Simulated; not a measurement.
Reaction (substitution at a C–C bond): `[SiH3]CC=S` + H₂Se → `[SiH3]C[SeH]` + `C=S`

Program: an electronic-structure code. Geometries: PBE0-D4/def2-TZVP. ΔE: electronic, gas phase. CBS: MP2 limit from def2 TZ/QZ plus the TZ coupled-cluster correction, frozen cores. This one scheme is used for every species. DFT in def2-TZVPP. For Se outer-core shells are correlated without core-valence functions, which leaves a few kJ/mol of doubt a bond. Scalar relativity is left out up to krypton. One conformer a species, not always the lowest.

`[SiH3]CC=S`:

Cartesian coordinates in Å:
```
Si 0.874 0.608 0.790
C -0.105 -0.778 -0.069
C -1.138 -0.181 -0.929
S -1.017 0.096 -2.514
H 1.606 1.394 -0.232
H 1.828 -0.006 1.750
H -0.063 1.494 1.527
H -0.548 -1.387 0.726
H 0.608 -1.370 -0.647
H -2.045 0.130 -0.403
```

H₂Se:

```xyz
3

Se   -0.634   -0.100   -0.238
H     0.710   -0.413   -0.735
H    -0.076    0.513    0.973
```

`[SiH3]C[SeH]`:

Z-matrix (Å, degrees):
```
Si
C 1 1.874
H 1 1.490 2 110.5
H 1 1.484 2 109.8 3 120.7
H 1 1.487 2 109.2 3 -119.4
Se 2 1.957 1 111.3 3 177.7
H 2 1.090 1 112.8 3 54.0
H 2 1.092 1 110.1 3 -66.6
H 6 1.470 2 95.5 1 -48.6
```

`C=S`:

Z-matrix (Å, degrees):
```
C
S 1 1.599
H 1 1.090 2 122.2
H 1 1.090 2 122.2 3 -180.0
```

CCSD(T)/CBS gives +0.34 eV.

(1) Another level gave +0.45 eV. Which?
A. LDA (SPW92)/def2-TZVPP
B. ωB97X-V/def2-TZVPP
C. r2SCAN0/def2-TZVPP
D. SCS-MP2/def2-TZVPP

Largest T1 diagnostic among the species: 0.016.

## Answers

(1) C. r2SCAN0 0.45, ωB97X-V 0.39, SCS-MP2/def2-TZVPP 0.32, LDA (SPW92) 0.56 eV.

At CCSD(T), def2-SVP lies +0.14 eV from the extrapolated value and def2-TZVPP −0.01 eV. Leaving LDA and LC-ωPBE aside and taking each functional with its dispersion term where it has one, the values, not all of them listed here, spread over 0.09 eV, from B2PLYP to B97M-V. LDA lies +0.12 eV from PBE without D4.

CCSD(T)/CBS has its own doubt, a few kJ/mol and more with outer-core shells, so smaller differences from it don't rank the levels.

Wall-clock times of runs on species here (3 to 10 atoms): LC-wPBE/def2-TZVPP single point (4 runs), 0.72 to 4.1 s each; PBE0-D4/def2-TZVPP single point (4 runs), 0.56 to 4.8 s each; wB97X-V/def2-TZVPP single point (4 runs), 1.3 to 13 s each; B97M-V/def2-TZVPP single point (4 runs), 2.3 to 15 s each; CCSD(T)/def2-TZVPP single point (4 runs), 1.4 s to 1.9 min each; PBE0-D4/def2-TZVP vibrational analysis (4 runs), 4.5 s to 3.3 min each. They ran on 2 threads of AMD EPYC 7R13 or Arm Neoverse V1. The hosts were shared, so the times are rough. The program was a development build.
